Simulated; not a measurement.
Db V, configuration [Rn] 5f14 6d1. Method: scalar-relativistic Kohn-Sham, r2SCAN, spin-polarised, spherical densities, finite nucleus; open shells are filled with parallel spins first (spin-orbit coupling, left out, can overturn this in heavy ions); meta-GGA in the generalised Kohn-Sham scheme; Fermi nuclear charge, rms radius 5.96 fm (estimated from 0.836 A^(1/3) + 0.57 fm); computed with a radial shooting solver on a logarithmic mesh with Libxc functionals.

Unscreened Slater integrals over Kohn-Sham orbitals (cm^-1). They are taken over the spin-up orbitals.

integral,value
"F0(6d,6d)",102130
"F2(6d,6d)",55363
"F4(6d,6d)",37312
"F0(6d,5f)",125810
"F2(6d,5f)",39350
"F4(6d,5f)",20188
"G1(6d,5f)",17042
"G3(6d,5f)",14159
"G5(6d,5f)",11080
"F0(6d,6p)",116400
"F2(6d,6p)",57579
"G1(6d,6p)",64386
"G3(6d,6p)",40677
"F0(6d,6s)",122250
"G2(6d,6s)",30952
"F0(5f,5f)",223180
"F2(5f,5f)",112010
"F4(5f,5f)",73788
"F6(5f,5f)",54457
"F0(5f,6p)",165150
"F2(5f,6p)",68982
"G2(5f,6p)",38874
"G4(5f,6p)",29719
"F0(5f,6s)",193350
"G3(5f,6s)",55188
"F0(6p,6p)",142640
"F2(6p,6p)",78443
"F0(6p,6s)",156330
"G1(6p,6s)",94527
"F0(6s,6s)",177420

Derived for the open shells (J is the average intra-shell exchange parameter used in DFT+U). 6d: Racah B = F2/49 - 5 F4/441 = 706.8 cm^-1, C = 35 F4/441 = 2961 cm^-1, C/B = 4.19, F4/F2 = 0.674, J = (F2 + F4)/14 = 6620 cm^-1.

The run behind this needed 0.35 s of wall time on one thread (processor not recorded).
